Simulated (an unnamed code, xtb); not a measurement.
# Relative energy of two isomers of C4H5BOSe

Structure X: `Bc1c[se]c(O)c1`, a singlet. Structure Y: `Bc1[se]ccc1O`, a singlet. Both are isolated molecules in the gas phase, relaxed with r2SCAN-D4/def2-SVP; the shapes shown needn't be the lowest conformers.

X (Å):

```yaml
atoms:
  - { symbol: C, position_ang: [-0.2506, -0.8501, -1.2249] }
  - { symbol: C, position_ang: [-1.4841, -0.2313, -1.0793] }
  - { symbol: C, position_ang: [0.5126, 1.3987, -1.3161] }
  - { symbol: C, position_ang: [0.8486, 0.0747, -1.3551] }
  - { symbol: B, position_ang: [-0.1484, -2.3806, -1.2244] }
  - { symbol: O, position_ang: [1.3677, 2.4276, -1.4656] }
  - { symbol: Se, position_ang: [-1.3678, 1.6209, -1.1153] }
  - { symbol: H, position_ang: [-1.1506, -3.0454, -1.0962] }
  - { symbol: H, position_ang: [0.9219, -2.9293, -1.3514] }
  - { symbol: H, position_ang: [-2.4515, -0.7188, -0.9480] }
  - { symbol: H, position_ang: [0.9757, 3.2485, -1.1413] }
  - { symbol: H, position_ang: [1.8881, -0.2414, -1.4694] }
```

Y (Å):

```xyz
12

C    -0.0001   -0.8554   -1.7548
C    -1.3856    1.3573   -1.6567
C    -0.4318    1.2483   -0.6705
C     0.3248    0.0404   -0.7236
B     0.6031   -2.2001   -2.0821
O     1.3025   -0.2528    0.1526
Se   -1.4071   -0.1097   -2.7741
H     1.5008   -2.6359   -1.4022
H     0.1919   -2.8425   -3.0212
H    -2.0700    2.1955   -1.7982
H    -0.2688    2.0210    0.0878
H     1.3865    0.4717    0.7865
```

Quicker runs give these differences E(Y) − E(X): GFN2-xTB −0.175 eV; HF/STO-3G −0.280 eV (at GFN2-xTB geometries); r2SCAN-D4/def2-SVP//GFN2-xTB −0.445 eV.

**Question.** Estimate E(Y) − E(X) at the level CCSD(T)/def2-SVP + ΔMP2/def2-TZVPP.

**Answer.** Calculated at CCSD(T)/def2-SVP + ΔMP2/def2-TZVPP: E(Y) − E(X) = −0.367 eV, so structure Y lies lower.

The same difference at several levels:

```json
{"level": "GFN2-xTB", "geometry": "GFN2-xTB", "E(Y) − E(X) (eV)": "−0.175", "departure from the last row (eV)": "+0.192", "job, with rough time for the two": "optimisation"}
{"level": "HF/STO-3G", "geometry": "GFN2-xTB", "E(Y) − E(X) (eV)": "−0.280", "departure from the last row (eV)": "+0.087", "job, with rough time for the two": "single point, 2.6 s"}
{"level": "r2SCAN-D4/def2-SVP//GFN2-xTB", "geometry": "GFN2-xTB", "E(Y) − E(X) (eV)": "−0.445", "departure from the last row (eV)": "−0.078", "job, with rough time for the two": "single point, 15 s"}
{"level": "r2SCAN-D4/def2-SVP", "geometry": "r2SCAN-D4/def2-SVP", "E(Y) − E(X) (eV)": "−0.437", "departure from the last row (eV)": "−0.070", "job, with rough time for the two": "optimisation, 4.7 min"}
{"level": "HF/def2-SVP", "geometry": "r2SCAN-D4/def2-SVP", "E(Y) − E(X) (eV)": "−0.401", "departure from the last row (eV)": "−0.034", "job, with rough time for the two": "part of the CCSD(T) run"}
{"level": "MP2/def2-SVP", "geometry": "r2SCAN-D4/def2-SVP", "E(Y) − E(X) (eV)": "−0.407", "departure from the last row (eV)": "−0.040", "job, with rough time for the two": "part of the CCSD(T) run"}
{"level": "CCSD(T)/def2-SVP", "geometry": "r2SCAN-D4/def2-SVP", "E(Y) − E(X) (eV)": "−0.393", "departure from the last row (eV)": "−0.026", "job, with rough time for the two": "single point"}
{"level": "CCSD(T)/def2-SVP + ΔMP2/def2-TZVPP", "geometry": "r2SCAN-D4/def2-SVP", "E(Y) − E(X) (eV)": "−0.367", "departure from the last row (eV)": "", "job, with rough time for the two": "single point, 5.6 min"}
```

As drawn, both hold the same kinds of bond in the same numbers.

The levels shown agree on the order. The largest departure from CCSD(T)/def2-SVP + ΔMP2/def2-TZVPP is that of GFN2-xTB, 0.192 eV. The last row adds to CCSD(T) the change of the MP2 difference between the two basis sets, here +0.026 eV.

With thermal terms from frequencies at re-optimised GFN2-xTB minima (ideal gas, soft modes damped towards free rotors, one conformer each, 298.15 K, 1 atm): on the last row, ΔE + ΔZPE = −0.346, ΔH = −0.358, ΔG = −0.331 eV.

The correlated steps freeze 15 core orbitals; the filled d shell of Se is correlated, in a basis made for valence electrons. Run with the unnamed code, xtb 6.7.1; the last row on 2 threads of AMD EPYC (Zen 3) on a shared host.

Wall time of the runs with 12 atoms in the input: unnamed code (10 runs), 1.1 s to 3.7 min each. They ran on 2 threads of AMD EPYC (Zen 3). The machines were shared, so the times are rough. The unnamed code was a development build.
